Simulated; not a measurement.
Consider the ligand exchange at the Al–N bond: `[NH2][Al]([F])[F]` + ethanol → `CC[O][Al]([F])[F]` + NH₃.

Calculated with an electronic-structure code (gas phase, PBE0-D4/def2-TZVP geometries, no zero-point term in ΔE). CCSD(T)/CBS is the MP2 limit (def2-TZVPP, def2-QZVPP) plus CCSD(T) − MP2 in def2-TZVPP, frozen cores. This one scheme is used for every species. One conformer a species, not always the lowest.

`[NH2][Al]([F])[F]`:

Z-matrix (Å, degrees):
```
N
Al 1 1.745
H 1 1.006 2 124.4
H 1 1.006 2 124.5 3 -179.9
F 2 1.640 1 120.7 3 -0.1
F 2 1.640 1 120.7 3 180.0
```

`CCO`:

Cartesian coordinates in Å:
```
C 0.506 0.682 -0.335
C -0.631 -0.211 0.112
O -0.244 -1.562 0.255
H 0.160 1.708 -0.482
H 0.932 0.322 -1.273
H 1.304 0.708 0.414
H -1.427 -0.213 -0.636
H -1.067 0.171 1.046
H 0.466 -1.605 0.900
```

`CC[O][Al]([F])[F]`:

Cartesian coordinates in Å:
```
C -0.760 -0.466 1.080
C 0.638 0.060 0.845
O 0.758 0.748 -0.375
Al 0.293 0.545 -1.957
F 0.598 1.733 -3.039
F -0.454 -0.809 -2.503
H -0.820 -0.976 2.045
H -1.045 -1.180 0.303
H -1.484 0.353 1.085
H 1.360 -0.765 0.871
H 0.917 0.756 1.643
```

NH₃:

Cartesian coordinates in Å:
```
N -0.118 0.204 -0.154
H -0.506 -0.704 -0.375
H 0.881 0.146 -0.309
H -0.257 0.353 0.838
```

| species | CCSD(T)/CBS(def2) energy (Eh) |
| --- | --- |
| `[NH2][Al]([F])[F]` | -497.71159 |
| `CCO` | -154.88256 |
| `CC[O][Al]([F])[F]` | -596.09937 |
| NH₃ | -56.50880 |

Problem. Work out ΔE.

Solution. ΔE = (-596.09937) + (-56.50880) − (-497.71159) − (-154.88256) = -0.01402 Eh = -36.8 kJ/mol.

Largest T1 diagnostic among the species: 0.012.

At CCSD(T), def2-SVP lies −3.3 kJ/mol from the extrapolated value and def2-TZVPP −0.3 kJ/mol. Leaving LDA and LC-ωPBE aside and taking each functional with its dispersion term where it has one, the values, not all of them listed here, spread over 6.3 kJ/mol, from BHLYP-D4 to HSE06-D4. The D4 term adds −4.6 kJ/mol with B3LYP and −2.8 kJ/mol with PBE0; it sums over pairs of atoms, weighted by their polarisabilities, and B3LYP, whose exchange is more repulsive, gets the larger term.

B3LYP here is the variant with VWN-RPA as its local correlation; programs differ in this.

Wall times of runs on species here (4 to 11 atoms): LC-wPBE/def2-TZVPP single point (3 runs), 0.75 to 2.3 s each; PBE0-D4/def2-TZVPP single point (4 runs), 0.46 to 2.5 s each; BHLYP-D4/def2-TZVPP single point (4 runs), 0.97 to 2.7 s each; PBE0-D4/def2-TZVP relaxation (4 runs), 2.4 to 42 s each; MP2/def2-QZVPP single point (3 runs), 7.5 to 19 s each; PBE0-D4/def2-TZVP vibrational analysis (4 runs), 7.5 s to 2.4 min each. They ran on 2 to 4 threads of various AMD EPYC and Arm Neoverse processors (where recorded). Some hosts were shared, so the times are rough. The program was a development build.
